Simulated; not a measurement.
Consider the redistribution: `[OH][Ga]([SH])[SiH2]F` + `CC(C)O[SiH2]Cl` → `F[SiH2]O[SiH2]Cl` + `C[CH](C)[Ga]([OH])[SH]`.

Program: an electronic-structure code. Geometries: PBE0-D4/def2-TZVP. ΔE: electronic, gas phase. CCSD(T)/CBS adds triple-zeta CCSD(T) − MP2 to the extrapolated MP2 energy (def2 sets, frozen cores). Functionals use def2-TZVPP. B3LYP here is the variant with VWN-RPA as its local correlation; programs differ in this. For Ga outer-core shells are correlated without core-valence functions, which leaves a few kJ/mol of doubt a bond. Scalar relativity is left out up to krypton. One conformer a species, not always the lowest.

`[OH][Ga]([SH])[SiH2]F`:

Cartesian coordinates in Å:
```
O 0.454 -0.664 -1.961
Ga -0.005 0.245 -0.495
S -0.653 2.349 -0.727
Si 0.057 -0.827 1.659
F 0.968 -2.145 1.601
H 0.404 -0.169 -2.782
H -0.546 2.355 -2.066
H 0.630 0.083 2.685
H -1.309 -1.228 2.087
```

`CC(C)O[SiH2]Cl`:

```xyz
15

C     1.538   -0.712   -0.678
C     0.456   -0.004    0.105
C     0.393   -0.445    1.551
O    -0.799   -0.283   -0.522
Si   -1.882    0.851   -0.944
Cl   -2.703    1.775    0.704
H     1.557   -0.366   -1.713
H     2.518   -0.525   -0.233
H     1.356   -1.789   -0.678
H     0.641    1.080    0.070
H     1.342   -0.244    2.053
H     0.192   -1.518    1.605
H    -0.400    0.082    2.083
H    -2.964    0.164   -1.674
H    -1.244    1.935   -1.730
```

`F[SiH2]O[SiH2]Cl`:

Z-matrix (Å, degrees):
```
Si
O 1 1.624
F 1 1.593 2 109.1
H 1 1.475 2 108.0 3 -117.1
H 1 1.477 2 110.4 3 118.1
Si 2 1.626 1 148.3 3 -64.1
Cl 6 2.050 2 109.9 1 -29.0
H 6 1.477 2 110.0 1 89.5
H 6 1.476 2 108.5 1 -147.0
```

`C[CH](C)[Ga]([OH])[SH]`:

Cartesian coordinates in Å:
```
C -1.740 0.097 -0.422
C -0.515 0.085 0.484
C -0.283 -1.283 1.116
Ga 1.090 0.742 -0.468
O 2.771 0.231 -0.110
S 1.030 2.203 -2.114
H -1.928 1.084 -0.852
H -2.637 -0.196 0.135
H -1.634 -0.606 -1.254
H -0.675 0.814 1.288
H -1.166 -1.604 1.680
H 0.562 -1.283 1.809
H -0.090 -2.050 0.360
H 2.844 -0.423 0.588
H 2.368 2.190 -2.241
```

(1) Is it downhill or uphill in electronic energy at CCSD(T)/CBS, and by how much? (Best estimate.)

(2) What do these levels give: PBE-D4, PBE0-D4, ωB97M-V, B2PLYP, r2SCAN, PBE0, B3LYP, HF/def2-TZVPP, CCSD/def2-TZVPP, HF/def2-QZVPP, MP2/def2-QZVPP, MP2/CBS(def2)? (Estimate.)

Largest T1 diagnostic among the species: 0.014.

## Answers

(1) Computed: Downhill: ΔE = -1.79 eV.

(2) The calculation gave: PBE-D4 -1.44, PBE0-D4 -1.55, ωB97M-V -1.67, B2PLYP -1.70, r2SCAN -1.62, PBE0 -1.53, B3LYP -1.59, HF/def2-TZVPP -1.75, CCSD/def2-TZVPP -1.75, HF/def2-QZVPP -1.77, MP2/def2-QZVPP -1.92, MP2/CBS(def2) -1.93 eV.

From PBE to PBE0 (25 % exact exchange), in def2-TZVPP and without D4, ΔE moves by −0.11 eV.

Wall times of runs on species here (9 to 15 atoms): PBE-D4/def2-TZVPP single point (4 runs), 2.2 to 11 s each on 2 to 4 threads, plus one NVIDIA H100 GPU for 2 of the runs; PBE0-D4/def2-TZVPP single point (4 runs), 4.2 to 9.5 s each on 2 to 4 threads, plus one NVIDIA H100 GPU for 2 of the runs; wB97M-V/def2-TZVPP single point (4 runs), 11 to 19 s each on 2 to 4 threads, plus one NVIDIA H100 GPU for 2 of the runs; MP2/def2-QZVPP single point (4 runs), 7.5 to 28 s each on 2 to 4 threads, plus one NVIDIA H100 GPU for 2 of the runs; PBE0-D4/def2-TZVP relaxation (4 runs), 91 s to 3 min each on 2 to 4 threads, plus one NVIDIA H100 GPU for 2 of the runs; PBE0-D4/def2-TZVP vibrational analysis (2 runs), 2.2 to 3.2 min each on 4 threads. They ran on various AMD EPYC, Arm Neoverse and Intel Xeon processors (where recorded). Some hosts and some GPUs were shared, and the program was a development build.
